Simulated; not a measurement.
Bk I, 97 electrons, occupied as [Rn] 5f9 7s2. Calculated with a radial shooting solver on a logarithmic mesh with Libxc functionals: scalar-relativistic Kohn-Sham, PBE, spin-unpolarised, spherical densities, finite nucleus; Fermi nuclear charge, rms radius 5.82 fm (estimated from 0.836 A^(1/3) + 0.57 fm); hard spherical wall at 8 bohr.

Radial electron density D(r) = 4 pi r^2 rho(r):

```
   r/bohr * D(r) (the largest magnitude, 193, reaches the edge; | marks zero)
0.0005164 |   *
0.0006012 |   *
0.0006999 |    *
0.0008148 |     *
0.0009562 |       *
 0.001113 |        *
 0.001296 |          *
 0.001509 |             *
 0.001756 |               *
 0.002045 |                  *
  0.00238 |                     *
 0.002793 |                        *
 0.003252 |                           *
 0.003786 |                               *
 0.004407 |                                  *
  0.00513 |                                    *
 0.005973 |                                      *
 0.006953 |                                       *
  0.00816 |                                        *
 0.009499 |                                       *
  0.01106 |                                     *
  0.01287 |                                    *
  0.01499 |                                  *
  0.01745 |                                   *
  0.02031 |                                     *
  0.02384 |                                         *
  0.02775 |                                               *
   0.0323 |                                                   *
  0.03761 |                                                      *
  0.04378 |                                                     *
  0.05097 |                                                 *
  0.05933 |                                             *
  0.06963 |                                           *
  0.08106 |                                             *
  0.09437 |                                                  *
   0.1099 |                                                     *
   0.1279 |                                                  *
   0.1489 |                                          *
   0.1733 |                                  *
   0.2034 |                                 *
   0.2368 |                                     *
   0.2757 |                                      *
   0.3209 |                                  *
   0.3736 |                         *
   0.4349 |                 *
   0.5063 |             *
   0.5942 |            *
   0.6917 |           *
   0.8053 |         *
   0.9375 |       *
    1.091 |     *
    1.271 |   *
    1.479 |  *
    1.736 | *
    2.021 |*
    2.352 |*
    2.739 |*
    3.188 *
    3.712 *
    4.321 *
    5.071 *
    5.903 *
    6.872 *
```

D(r) has 4 maxima, at r = 0.00772, 0.0391, 0.111, 0.269 bohr, and minima at 0.0159, 0.0691, 0.192 bohr, inside which lie 1.82, 10.75, 30.15 electrons.

Run time: the run behind this took 0.15 s (wall time) on one thread (processor not recorded).
